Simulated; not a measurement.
A set of 12 reactions (hydrolysis), with CCSD(T)/CBS values in kJ/mol:

```
                                                            reaction      ΔE
                  `F[CH2][GeH2][SH]` + H₂O → `[OH][GeH2][SH]` + `CF`   -56.0
                    `[CH3][GeH2][Br]` + H₂O → `[OH][GeH2][Br]` + CH₄   -36.7
     `[O]=[W]([F])(=[S])[Cl]` + H₂O → `[O]=[W]([OH])([F])=[S]` + HCl    23.7
    `[F][In]([Cl])[O][SiH3]` + H₂O → `[OH][In]([Cl])[O][SiH3]` + H–F    21.2
    `[CH3][Al]([NH2])[SiH2]F` + H₂O → `[CH3][Al]([OH])[SiH2]F` + NH₃   -43.0
`[SiH3][O][GeH2][O][SiH3]` + H₂O → `[OH][GeH2][O][SiH3]` + `O[SiH3]`    19.2
                       `F[CH](F)[GaH2]` + H₂O → `[OH][GaH2]` + `FCF`  -110.3
                                 `BB(Cl)OC` + H₂O → `COB(O)Cl` + BH₃  -135.0
                       `CS[Si]O[SiH3]` + H₂O → `CS[Si]O` + `O[SiH3]`    10.3
                   `CB[BH][InH][NH2]` + H₂O → `CBBO` + `[NH2][InH2]`   -97.4
                           `C=NCO[SiH3]` + H₂O → `OCO[SiH3]` + `C=N`    32.3
                         `FC[SiH](F)Cl` + H₂O → `O[SiH](Cl)CF` + H–F    36.5
```

Calculated with an electronic-structure code (gas phase, PBE0-D4/def2-TZVP geometries, no zero-point term in ΔE). CBS: MP2 limit from def2 TZ/QZ plus the TZ coupled-cluster correction, frozen cores. This one scheme is used for every species. Functionals use def2-TZVPP. B3LYP here is the variant with VWN-RPA as its local correlation; programs differ in this. Elements past krypton have def2 core potentials. For Br, Ga, Ge, In, W outer-core shells are correlated without core-valence functions, which leaves a few kJ/mol of doubt a bond. Scalar relativity is left out up to krypton. Each species was taken in one conformer, which may not be the lowest.

Task: Give the mean, mean absolute and largest difference (level minus CCSD(T)/CBS, kJ/mol) for: PBE-D4, r2SCAN-D4, B3LYP-D4, B2PLYP, PBE, PBE0, B3LYP, HF/def2-TZVPP, SCS-MP2/def2-TZVPP, CCSD/def2-TZVPP, CCSD(T)/def2-TZVPP, MP2/def2-QZVPP, SCS-MP2/def2-QZVPP, MP2/CBS(def2). (An estimate is asked.)

Result: The calculation gave: 
```json
{"level": "PBE-D4", "mean": "0.3", "mean absolute": "4.6", "largest": "13.4"}
{"level": "r2SCAN-D4", "mean": "-3.7", "mean absolute": "5.0", "largest": "-10.9"}
{"level": "B3LYP-D4", "mean": "-3.0", "mean absolute": "4.4", "largest": "-10.4"}
{"level": "B2PLYP", "mean": "-5.9", "mean absolute": "7.2", "largest": "-14.0"}
{"level": "PBE", "mean": "-1.9", "mean absolute": "5.9", "largest": "-13.4"}
{"level": "PBE0", "mean": "-2.6", "mean absolute": "4.5", "largest": "-9.8"}
{"level": "B3LYP", "mean": "-6.4", "mean absolute": "8.9", "largest": "-16.1"}
{"level": "HF/def2-TZVPP", "mean": "-12.3", "mean absolute": "16.1", "largest": "-36.3"}
{"level": "SCS-MP2/def2-TZVPP", "mean": "-5.3", "mean absolute": "6.0", "largest": "-12.2"}
{"level": "CCSD/def2-TZVPP", "mean": "-4.4", "mean absolute": "4.7", "largest": "-10.4"}
{"level": "CCSD(T)/def2-TZVPP", "mean": "-3.5", "mean absolute": "3.5", "largest": "-7.1"}
{"level": "MP2/def2-QZVPP", "mean": "-0.5", "mean absolute": "3.8", "largest": "15.0"}
{"level": "SCS-MP2/def2-QZVPP", "mean": "-3.2", "mean absolute": "4.8", "largest": "-9.2"}
{"level": "MP2/CBS(def2)", "mean": "0.8", "mean absolute": "3.7", "largest": "16.6"}
```

The largest T1 diagnostic in the set is 0.023, for `[O]=[W]([OH])([F])=[S]` (customary mark 0.02).

CCSD(T)/CBS is a level of theory with its own doubt, and the functionals carry their triple-zeta basis error, so these figures describe this set and don't rank the functionals.

Wall times of runs on species here (2 to 13 atoms): PBE-D4/def2-TZVPP single point (35 runs), 0.2 to 4.6 s each on 2 to 8 threads; B3LYP-D4/def2-TZVPP single point (35 runs), 0.25 to 9.5 s each on 2 to 8 threads; r2SCAN-D4/def2-TZVPP single point (35 runs), 0.45 to 9.5 s each on 2 to 8 threads; MP2/def2-QZVPP single point (23 runs), 4.3 to 34 s each on 2 to 8 threads; PBE0-D4/def2-TZVP relaxation (35 runs), 0.65 s to 3.7 min each on 2 to 8 threads, plus one NVIDIA H100 GPU for one of the runs; CCSD(T)/def2-TZVPP single point (35 runs), 0.25 s to 7.1 min each on 2 to 8 threads, plus one NVIDIA H100 GPU for 2 of the runs. They ran on various AMD EPYC, Arm Neoverse and Intel Xeon processors (where recorded). Some hosts and some GPUs were shared, so the times are rough. The program was a development build.
